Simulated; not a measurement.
A set of 12 reactions (ligand exchange), with CCSD(T)/CBS values in kJ/mol:

```json
{"reaction": "`[NH2][Ge][O][SiH3]` + NH₃ → `N[SiH3]` + `[NH2][Ge][OH]`", "ΔE": "65.5"}
{"reaction": "`N#C[Si](Cl)(Cl)Cl` + HI → `Cl[Si](Cl)(Cl)I` + `C#N`", "ΔE": "-54.8"}
{"reaction": "`[CH3][SnH]([AlH2])[SiH3]` + `C[SiH2]N` → `C[SiH2][NH][AlH2]` + `[CH3][SnH2][SiH3]`", "ΔE": "-64.3"}
{"reaction": "`[NH2][Zn][SH]` + NH₃ → `[NH2][Zn][NH2]` + H₂S", "ΔE": "83.5"}
{"reaction": "`O[SiH2]O` + H₂Te → `O[SiH2][TeH]` + H₂O", "ΔE": "44.2"}
{"reaction": "`C=CS[SiH2]N` + `O=CO` → `N[SiH2]OC=O` + `C=CS`", "ΔE": "-31.4"}
{"reaction": "`F[SiH2][AlH2]` + NH₃ → `[NH2][AlH2]` + `F[SiH3]`", "ΔE": "-110.1"}
{"reaction": "`C[SiH2]OC(C)=O` + `C[SiH](S)Cl` → `C[SiH2]S[SiH](C)Cl` + `CC(=O)O`", "ΔE": "15.6"}
{"reaction": "`O[SiH2]O[SiH2][SiH3]` + `[NH2][AlH2]` → `[AlH2][NH][SiH2][SiH3]` + `O[SiH2]O`", "ΔE": "48.1"}
{"reaction": "`O[SiH2][SiH](O)[SiH3]` + `N=C=O` → `O=C=N[SiH2]O` + `O[SiH2][SiH3]`", "ΔE": "-112.3"}
{"reaction": "`N[SiH2]S[SiH](N)Cl` + `[AlH2][SH]` → `N[SiH2][S][AlH2]` + `N[SiH](S)Cl`", "ΔE": "3.5"}
{"reaction": "`N[SiH2]S[SiH](N)O` + `N[SiH2]N` → `N[SiH2]N[SiH](N)O` + `N[SiH2]S`", "ΔE": "0.5"}
```

Isolated molecules relaxed with PBE0-D4/def2-TZVP; ΔE leaves out vibrations. CCSD(T)/CBS adds triple-zeta CCSD(T) − MP2 to the extrapolated MP2 energy (def2 sets, frozen cores). This one scheme is used for every species. DFT in def2-TZVPP. def2 core potentials past Kr. For Ge, I, Sn, Te outer-core shells are correlated without core-valence functions, which leaves a few kJ/mol of doubt a bond. Scalar relativity is left out up to krypton. Each species was taken in one conformer, which may not be the lowest.

(1) Give the mean, mean absolute and largest difference (level minus CCSD(T)/CBS, kJ/mol) for: PBE-D4, r2SCAN-D4, ωB97M-V, B2PLYP, PBE, r2SCAN, MP2/def2-TZVPP, SCS-MP2/def2-TZVPP, CCSD(T)/def2-TZVPP, HF/def2-QZVPP, MP2/def2-QZVPP, SCS-MP2/def2-QZVPP, HF/CBS(def2), MP2/CBS(def2). (An estimate is asked.)

The largest T1 diagnostic in the set is 0.018, for `N=C=O` (customary mark 0.02).

CCSD(T)/CBS is a level of theory with its own doubt, and the functionals carry their triple-zeta basis error, so these figures describe this set and don't rank the functionals.

Results:

(1) The program gave:
```json
{"level": "PBE-D4", "mean": "3.7", "mean absolute": "10.1", "largest": "24.9"}
{"level": "r2SCAN-D4", "mean": "1.8", "mean absolute": "3.0", "largest": "6.2"}
{"level": "ωB97M-V", "mean": "-0.2", "mean absolute": "2.9", "largest": "8.4"}
{"level": "B2PLYP", "mean": "0.0", "mean absolute": "5.0", "largest": "11.2"}
{"level": "PBE", "mean": "3.3", "mean absolute": "9.3", "largest": "20.6"}
{"level": "r2SCAN", "mean": "1.5", "mean absolute": "2.7", "largest": "6.2"}
{"level": "MP2/def2-TZVPP", "mean": "-2.0", "mean absolute": "4.3", "largest": "-12.0"}
{"level": "SCS-MP2/def2-TZVPP", "mean": "-1.5", "mean absolute": "6.5", "largest": "-13.2"}
{"level": "CCSD(T)/def2-TZVPP", "mean": "0.7", "mean absolute": "4.2", "largest": "13.4"}
{"level": "HF/def2-QZVPP", "mean": "-0.4", "mean absolute": "15.3", "largest": "-33.6"}
{"level": "MP2/def2-QZVPP", "mean": "-2.5", "mean absolute": "3.9", "largest": "-11.6"}
{"level": "SCS-MP2/def2-QZVPP", "mean": "-2.0", "mean absolute": "4.7", "largest": "-13.1"}
{"level": "HF/CBS(def2)", "mean": "-0.5", "mean absolute": "15.4", "largest": "-33.8"}
{"level": "MP2/CBS(def2)", "mean": "-2.7", "mean absolute": "4.5", "largest": "-10.7"}
```

Wall times of runs on species here (2 to 15 atoms): PBE-D4/def2-TZVPP single point (44 runs), 0.2 to 39 s each on 2 to 4 threads, plus one NVIDIA H100 GPU for 5 of the runs; r2SCAN-D4/def2-TZVPP single point (44 runs), 0.45 to 29 s each on 2 to 4 threads, plus one NVIDIA H100 GPU for 5 of the runs; wB97M-V/def2-TZVPP single point (44 runs), 0.55 to 26 s each on 2 to 4 threads, plus one NVIDIA H100 GPU for 5 of the runs; CCSD(T)/def2-QZVPP single point (14 runs), 1.4 s to 8 min each on 2 to 4 threads, plus one NVIDIA H100 GPU for one of the runs; CCSD(T)/def2-TZVPP single point (42 runs), 0.3 s to 7.2 min each on 2 to 4 threads, plus one NVIDIA H100 GPU for 7 of the runs; PBE0-D4/def2-TZVP vibrational analysis (33 runs), 0.8 s to 3.9 min each on 2 to 4 threads. They ran on various AMD EPYC, Arm Neoverse and Intel Xeon processors (where recorded). Some hosts and some GPUs were shared, and the program was a development build.
